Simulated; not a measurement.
Redistribution: C2H4ClI + C2H6 → C2H5I + C2H5Cl

Species: C2H4ClI `CC(Cl)I`, singlet; C2H6 (ethane) `CC`, singlet; C2H5I (iodoethane) `CCI`, singlet; C2H5Cl `CCCl`, singlet. The partners trade Cl for H; both sit on C, so the bond types are kept.

Shapes, held fixed at every level: PBE0-D4/def2-TZVP. Programs: an electronic-structure code. The zero-point and thermal change to 298 K, harmonic and unscaled (PBE0-D4/def2-TZVP), is +1.9 kJ/mol.

Q: Estimate ΔH(298 K) of this reaction.

A: The highest level, CCSD(T)/def2-TZVPP, gives ΔH(298 K) = -11.7 kJ/mol; the levels span -14.2 to -6.7. The column of differences is taken from that level and isn't an error. No measured value is set beside it here. For atoms past krypton def2 sets carry core potentials with scalar relativity. Outer-core shells of I are correlated in most correlated rows, in sets that cover them unevenly. Core time is wall time times threads, on shared x86 and Arm servers, and rough.

```tsv
level	kind	ΔH(298 K) (kJ/mol)	less CCSD(T)/def2-TZVPP	core time (sum over the molecules)
SPW92/def2-TZVPP	LDA	-6.7	+5.0	9.3 s
PBE-D4/def2-TZVPP	GGA	-7.9	+3.8	18 s
B3LYP-D4/def2-TZVPP	global hybrid	-10.6	+1.1	27 s
PBE0-D4/def2-TZVPP	global hybrid	-11.6	+0.1	20 s
r2SCAN0-D4/def2-TZVPP	global hybrid	-13.2	-1.5	34 s
CCSD/def2-TZVPP	coupled cluster or CI	-14.2	-2.5	–
CCSD(T)/def2-TZVPP	coupled cluster or CI	-11.7	0.0	10 min
```

Run times: 28 timed runs behind this (inputs of 8 atoms) needed 0.35 s to 1.7 min of wall time each (median 2.3 s), on 2 to 4 threads of Arm Neoverse V1 or Arm Neoverse V2 (where recorded). Some hosts were shared with other jobs. The program was a development build.
